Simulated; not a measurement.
Complexes of Co with 6 d electrons: PBE0-D4/def2-SVP single points on relaxed structures, gas phase. Core potentials for I, no spin–orbit coupling. HOMO and LUMO are taken over both spins. Singlets are spin-restricted. Levels of anions in sets without diffuse functions are rough. Names give formal oxidation states. The structures are stationary points that may keep the symmetry of their start. Remarks come from the PBE and PBE0 runs and from stability tests at other levels; not every state was tested. HOMO above LUMO (over both spins in singlets and doublets, within one spin in higher multiplets; at PBE or PBE0), or a gap under 0.15 eV within one spin, warns that the state may not be the lowest or that an electron is smeared out.

| species | atoms | state | geometry | HOMO (eV) | LUMO (eV) | gap (eV) | lowest of the spins relaxed | point group (within 0.1 Å) | remarks |
| --- | --- | --- | --- | --- | --- | --- | --- | --- | --- |
| trans-[Co(NH3)2(acac)2]+ (C10H20CoN2O4⁺) | 37 | singlet | r2SCAN-D4/def2-SVP | -9.97 | -5.04 | 4.93 | – | C2h | restricted SCF unstable in HF |
| mer-CoF3(H2O)3 (CoO3F3H6) | 13 | singlet | r2SCAN-D4/def2-SVP | -8.17 | -2.56 | 5.61 | – | – | quintet lower at PBE0 |
| CoCl tetrafluorophthalocyanine (C32H12ClCoF4N8) | 58 | singlet | PBE-D4/def2-SVP | -5.74 | -3.60 | 2.14 | singlet, of singlet/triplet/quintet | C4 | restricted SCF unstable in HF, gap within one spin near zero at PBE or PBE0 (triplet), gap within one spin near zero at PBE or PBE0 (quintet) |
| [CoI(H2O)5]2+ (CoIO5H10²⁺) | 17 | singlet | r2SCAN-D4/def2-SVP | -15.26 | -12.20 | 3.06 | – | – | quintet lower at PBE0, triplet 1.00 eV lower at PBE0-D4/def2-TZVP (not tabulated), restricted SCF unstable in HF, spin-contaminated (⟨S²⟩ up to 3.00) (triplet) |
| CoF3 | 4 | quintet | PBE0-D4/def2-TZVP | -10.80 | -5.23 | 5.57 | – | D3h | restricted SCF unstable (singlet), spin-contaminated (⟨S²⟩ up to 2.41) (triplet) |
| cis-[Co(NCS)2(en)2]+ (C6H16CoN6S2⁺) | 31 | singlet | PBE-D4/def2-SVP | -9.08 | -5.57 | 3.52 | – | – | restricted SCF unstable in HF, gap within one spin near zero at PBE or PBE0 (quintet) |

Problem. Estimate the rows for trans-[CoCl2(en)2]+ (C4H16Cl2CoN4⁺) (singlet, r2SCAN-D4/def2-SVP geometry); CoCl tetraazaporphyrin (C16H8ClCoN8) (singlet, PBE-D4/def2-SVP geometry); trans-[Co(NCS)2(acac)2]- (C12H14CoN2O4S2⁻) (singlet, PBE-D4/def2-SVP geometry).

Solution. 
```
                                   species  atoms    state            geometry  HOMO (eV)  LUMO (eV)  gap (eV)  lowest of the spins relaxed  point group (within 0.1 Å)                        remarks
       trans-[CoCl2(en)2]+ (C4H16Cl2CoN4⁺)     27  singlet  r2SCAN-D4/def2-SVP     -10.98      -5.76      5.22                            –                          D2  restricted SCF unstable in HF
      CoCl tetraazaporphyrin (C16H8ClCoN8)     34  singlet     PBE-D4/def2-SVP      -6.35      -3.41      2.94                            –                         C4v  restricted SCF unstable in HF
trans-[Co(NCS)2(acac)2]- (C12H14CoN2O4S2⁻)     35  singlet     PBE-D4/def2-SVP      -2.57       1.22      3.78                            –                           –  restricted SCF unstable in HF
```

The gap (eV) runs from 2.14 (CoCl tetrafluorophthalocyanine) to 5.61 (mer-CoF3(H2O)3).

Wall times, where recorded: PBE0-D4/def2-TZVP relaxation (4 atoms), 6 s on 2 threads; PBE0-D4/def2-TZVP single point (6 runs, 4 to 35 atoms), 2.3 to 9.5 s each on 2 to 4 threads, plus one NVIDIA H100 GPU for 4 of the runs; PBE0-D4/def2-SVP single point (12 runs, 4 to 58 atoms), 1.6 to 63 s each on 2 to 4 threads, plus one NVIDIA H100 GPU for 9 of the runs; r2SCAN-D4/def2-SVP relaxation (4 runs, 13 to 37 atoms), 19 to 58 s each on 2 to 4 threads, plus one NVIDIA H100 GPU for 3 of the runs; PBE-D4/def2-SVP relaxation (4 runs, 31 to 58 atoms), 19 s to 2.2 min each on one NVIDIA H100 GPU, with 2 to 4 threads. They ran on 2 to 4 threads of various AMD EPYC and Intel Xeon processors, plus one NVIDIA H100 GPU for 20 of the runs. Launch command of the longest: `dft run in.yaml --threads 4 --pin off --events-out ev --progress --plain --max-ram 66560MiB --backend cuda --devices 0, --max-vram 37GiB`. This isn't a like-for-like benchmark. The hosts and some GPUs were shared, so the times are rough. The program was a development build.
